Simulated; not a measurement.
Harmonic frequencies (cm⁻¹) at PBE0-D4/def2-TZVP from the program: 84, 108, 303, 356, 395, 485, 609, 622, 850, 929, 937, 1944, 2212, 2235, 2249.

Q: Which molecule is it?
A. `[SiH3][SbH][Cl]`
B. `C[O][Sb]([Cl])[Cl]`
C. `Cl[SiH2][SbH2]`
D. `[SiH3][SbH2]`

A: A.

Wall times of runs on species here: PBE0-D4/def2-TZVP vibrational analysis (4 runs), 32 s to 2.6 min each. They ran on 2 to 4 threads of AMD EPYC 9R45 or Arm Neoverse V1 (where recorded). Some shared hosts; development build.
